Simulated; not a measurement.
Reactions of C2H5BF2O (`BC(F)C(O)F`).

Program: an electronic-structure code. Geometries: PBE0-D4/def2-TZVP. ΔE: electronic, gas phase. CCSD(T)/CBS is the MP2 limit (def2-TZVPP, def2-QZVPP) plus CCSD(T) − MP2 in def2-TZVPP, frozen cores. This one scheme is used for every species. Functionals use def2-TZVPP. For Ge outer-core shells are correlated without core-valence functions, which leaves a few kJ/mol of doubt a bond. Scalar relativity is left out up to krypton. Each species was taken in one conformer, which may not be the lowest. Close contacts that the SMILES don't draw, and that count in the energies: H···B 1.34 Å in `BB[SiH2]O`.

```json
{"reaction": "`B[C@@H](F)[C@H](O)F` + CH₄ → `BC(C)F` + `OCF`", "PBE-D4 (kJ/mol)": "19", "ωB97M-V (kJ/mol)": "23", "ωB97X-V (kJ/mol)": "22"}
{"reaction": "`B[C@@H](F)[C@H](O)F` + `CC(O)[SiH3]` → `BOC(C)[SiH3]` + `OC(F)CF`", "PBE-D4 (kJ/mol)": "-159", "ωB97M-V (kJ/mol)": "-157", "ωB97X-V (kJ/mol)": "-156"}
{"reaction": "`B[C@@H](F)[C@H](O)F` + `C[C](=N)[GeH3]` → `[BH2][GeH2][C](C)=N` + `OC(F)CF`", "PBE-D4 (kJ/mol)": "-2", "ωB97M-V (kJ/mol)": "10", "ωB97X-V (kJ/mol)": "8"}
{"reaction": "`B[C@@H](F)[C@H](O)F` + `C=C(C)O` → `B/C=C(\\C)O` + `OC(F)CF`", "PBE-D4 (kJ/mol)": "-62", "ωB97M-V (kJ/mol)": "-51", "ωB97X-V (kJ/mol)": "-49"}
{"reaction": "`B[C@@H](F)[C@H](O)F` + BH₃ → `BB` + `OC(F)CF`", "PBE-D4 (kJ/mol)": "-23", "ωB97M-V (kJ/mol)": "-7", "ωB97X-V (kJ/mol)": "-10"}
{"reaction": "`B[C@@H](F)[C@H](O)F` + `[CH3][GeH3]` → `B[CH2][GeH3]` + `OC(F)CF`", "PBE-D4 (kJ/mol)": "-31", "ωB97M-V (kJ/mol)": "-27", "ωB97X-V (kJ/mol)": "-25"}
{"reaction": "`B[C@@H](F)[C@H](O)F` + `B[SiH2]O` → `BB[SiH2]O` + `OC(F)CF`", "PBE-D4 (kJ/mol)": "-72", "ωB97M-V (kJ/mol)": "-41", "ωB97X-V (kJ/mol)": "-28"}
```

Q: Give the CCSD(T)/CBS values in the same order. (An estimate is asked.)

A: Computed: 20, -159, 0, -51, -8, -30, -42 kJ/mol.

Largest T1 diagnostic: 0.014, for `[BH2][GeH2][C](C)=N`.

Wall-clock times of runs on species here (4 to 14 atoms): PBE-D4/def2-TZVPP single point (17 runs), 0.3 to 9.5 s each on 2 to 4 threads, plus one NVIDIA H100 GPU for one of the runs; PBE0-D4/def2-TZVP vibrational analysis (12 runs), 1.7 s to 2.2 min each on 2 to 4 threads. They ran on various AMD EPYC, Arm Neoverse and Intel Xeon processors (where recorded). Some hosts and some GPUs were shared with other jobs. The program was a development build.
